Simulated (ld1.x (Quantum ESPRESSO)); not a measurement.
neptunium (Np), TM semilocal: configuration errors across variants

- Element: neptunium (Np)
- Generator: ld1.x (Quantum ESPRESSO) 7.5
- Type: norm-conserving Troullier–Martins (semilocal form)
- Functional: LDA (PZ)
- Relativity: scalar-relativistic
- Frozen core: [Rn]
- Valence charge: 7
- Reference configuration: 5f4 6d1 7s2 7p0
- Partial waves: 7s (bound): rc 3.35 bohr; 7p (bound, empty): rc 3.30 bohr; 6d (bound): rc 2.95 bohr; 5f (bound): rc 1.70 bohr
- Local potential: the f channel
- Core correction: none

All-electron excitation energies from the reference (eV): (1) 5f4 6d1 7s1 7p0 7.048; (2) 5f4 6d1 7s0 7p0 19.605; (3) 5f4 6d0 7s0 7p0 38.180; (4) 5f4 6d0 7s2 7p0 5.571; (5) 5f4 6d1 7s0 7p1 11.294; (6) 5f3 6d1 7s2 7p0 9.763; (7) 5f4 6d0 7s2 7p1 1.644; (8) 5f4 6d1 7s2 7p0 spin -2.263; (9) 5f4 6d1 7s1 7p0 spin 4.204.

Spin tests fill each open shell by Hund’s rule, majority spin first.

In the semilocal form every listed channel keeps its own potential, so the choice of the local channel does not act on these tests. It acts once the file is put into the separable form.

A semilocal file is local in each channel, so a ghost entry of none says nothing of the separable form that plane-wave codes build from it.

Tests that are not counted but printed errors over 1 eV. “form changed from semilocal to separable (Kleinman–Bylander), still TM; local potential the p channel”: 5f3 6d1 7s2 7p0 (solver errors, printed error -191 eV). “all radii scaled by about 0.82 (s 2.74, p 2.70, d 2.42, f 1.40 bohr)”: 5f4 6d1 7s0 7p1 (solver errors, printed error -1.9 eV); 5f4 6d0 7s2 7p1 (solver errors, printed error -26.9 eV).

2 further variants failed, have other tests or too few solved ones, and are left out.

A true bound ghost makes a file unfit for plane-wave use even where its test errors are small: the radial tests pick states by their node count and pass the ghost by. Where a test does run into it, the solver fails or the error is huge.

Errors AE − PS in meV (a dash: test not solved or not reliable):

```csv
change,(1),(2),(3),(4),(5),(6),(7),(8),(9),bound ghosts
base,+11,+99,+425,+20,+99,-396,+40,+5847,+6308,none
core correction a·sin(br)/r model core inside 1.66 bohr,-10,-61,-285,-31,+18,-524,-9.8,+1246,+1246,none
wave 5f (bound): rc 1.70 bohr becomes 5f (bound): rc 1.40 bohr,+11,+99,+423,+20,+99,-410,+40,+5853,+6314,none
wave 6d (bound): rc 2.95 bohr becomes 6d (bound): rc 2.42 bohr,+11,+99,+427,+21,+99,-403,+41,+5841,+6302,none
"all radii scaled by about 1.08 (s 3.60, p 3.56, d 3.18, f 1.82 bohr)",+11,+98,+418,+21,+70,-373,+22,+5834,+6302,none
wave 7p (bound): rc 3.30 bohr becomes 7p (bound): rc 3.24 bohr,+11,+99,+425,+20,+112,-396,+49,+5847,+6308,none
"form changed from semilocal to separable (Kleinman–Bylander), still TM; local potential the p channel",+5.5,+74,+327,-7.6,+91,–,+25,+5761,+6252,s
core correction a·sin(br)/r model core inside 1.60 bohr,-10,-61,-285,-31,+18,-527,-9.8,+1149,+1148,none
core correction a·sin(br)/r model core inside 0.94 bohr,-10,-61,-286,-31,+18,-557,-10,+177,+167,none
"all radii scaled by about 0.82 (s 2.74, p 2.70, d 2.42, f 1.40 bohr)",+13,+100,+400,+36,–,-239,–,+5850,+6349,p
```

Question: Give the same row for: wave 7s (bound): rc 3.35 bohr becomes 7s (bound): rc 3.52 bohr.

Answer: +11, +98, +422, +21, +98, -390, +40, +5846, +6310; bound ghosts: none.

Cost: 11 timed runs behind this needed 2.6 to 3 s of wall time each (median 2.7 s), on one thread (processor not recorded).
